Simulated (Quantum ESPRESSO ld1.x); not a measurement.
Problem. All-electron atom: Np LXXIX in [Ne] 3s2 3p3 (the NIST ground configuration). Calculated with ld1.x of Quantum ESPRESSO 7.5: Dirac Kohn-Sham, LDA (Slater exchange, VWN5 correlation), spin-unpolarised, spherical densities, point nucleus; open shells fill j = l - 1/2 first. Some entries of the table are withheld. Estimate them.

| orbital | occ. | eigenvalue (eV) | <r> (bohr) | <1/r> (bohr^-1) |
|---|---|---|---|---|
| 1s1/2 | 2 | -126204.323 | 0.01342 | 125.5 |
| 2s1/2 | 2 | -29351.614 | 0.05504 | 32.10 |
| 2p1/2 | 2 | -28651.946 | 0.04448 | 31.91 |
| 2p3/2 | 4 | -24528.019 | 0.05454 | 23.33 |
| 3s1/2 | 2 | -11769.403 | 0.1355 | 12.56 |
| 3p1/2 | 2 | (1) | 0.1261 | (2) |
| 3p3/2 | 1 | (3) | 0.1413 | (4) |
| 3d3/2 | 0 | (5) | 0.1199 | 9.922 |
| 3d5/2 | 0 | (6) | 0.1245 | 9.449 |
| 4s1/2 | 0 | -6232.714 | 0.2549 | 6.501 |
| 4p1/2 | 0 | -6124.607 | 0.2469 | 6.447 |
| 4p3/2 | 0 | -5678.643 | 0.2674 | 5.509 |

Solution. 
(1) 3p1/2 eigenvalue (eV): -11514.455
(2) 3p1/2 <1/r> (bohr^-1): 12.45
(3) 3p3/2 eigenvalue (eV): -10394.650
(4) 3p3/2 <1/r> (bohr^-1): 10.08
(5) 3d3/2 eigenvalue (eV): -10087.650
(6) 3d5/2 eigenvalue (eV): -9843.830

Timing: the run behind this took 0.83 s of wall time on one thread (processor not recorded).
